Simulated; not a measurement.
A nudged elastic band was laid between two geometries of BF3 + H2 (6 atoms, charge 0, multiplicity 1).

All numbers below come from RKS PBE0-D4/def2-SVP.

```json
{"movable images": "7", "climbing image": "yes", "spring": "5.0 eV/Å²", "optimiser": "quadratic models (default)", "start path": "through a guess of the saddle point", "force threshold": "0.05 eV/Å", "iteration limit": "60", "end points": "relaxed"}
```

Initial state:

```xyz
6
Properties=species:S:1:pos:R:3
B -0.009 0.418 0.026
F -0.015 0.805 1.278
F 1.128 0.266 -0.608
F -1.140 0.206 -0.601
H 0.086 -2.273 0.676
H 0.062 -1.947 1.363
```

Final state:

```xyz
6
Properties=species:S:1:pos:R:3
B -0.004 -0.407 -0.429
F -0.035 -0.093 1.839
F 1.137 0.228 -0.605
F -1.124 0.253 -0.639
H -0.017 -1.601 -0.267
H 0.154 -0.907 2.236
```

Which bonds break or form, and what moves?

Bonds broken: B1–F2, H5–H6. Bonds formed: B1–H5, F2–H6. BF3 + H2 becomes BF2H + FH.

Give the energies along the band, and the barrier.

The forces met the threshold. The highest image is number 5 of 0 to 8, 1.91 eV above the first end and 0.68 eV above the last; the last end lies 1.23 eV above the first. A vibrational analysis at the climbing image gives one clearly imaginary mode, 1168i cm⁻¹: a first-order saddle point. The orbitals stay closed-shell, which can raise the energy where a bond breaks towards radicals; this wasn't checked here.

```csv
image,path coordinate (Å),energy (eV),B1–F2 (Å),H5–H6 (Å),B1–H5 (Å)
0,0.00,0.00,1.31,0.76,2.77
1,0.35,0.01,1.31,0.76,2.45
2,0.71,0.09,1.32,0.76,2.14
3,1.06,0.36,1.34,0.77,1.82
4,1.42,1.16,1.42,0.85,1.53
5,1.77,1.91,1.60,1.09,1.34
6,2.22,1.44,1.94,1.53,1.23
7,2.67,1.26,2.17,2.05,1.21
8,3.11,1.23,2.29,2.60,1.21
```

What is the geometry of the highest image?


```xyz
6
Properties=species:S:1:pos:R:3:forces:R:3
B 0.014 -0.260 0.008 0.00 0.00 0.00
F 0.014 0.072 1.578 0.00 0.00 0.00
F 1.152 0.146 -0.531 0.00 0.00 0.00
F -1.145 0.100 -0.521 0.00 0.00 0.00
H 0.041 -1.562 0.329 0.00 0.00 0.00
H 0.035 -1.022 1.272 0.00 0.00 0.00
```

What are the harmonic wavenumbers there?

1168i, 335, 406, 558, 738, 983, 1110, 1179, 1414, 1476, 2005, 2256 cm⁻¹.

Run time: 3.5 min on 1 thread of Arm Neoverse V1, with other jobs on the host, peak memory 0.12 GiB.
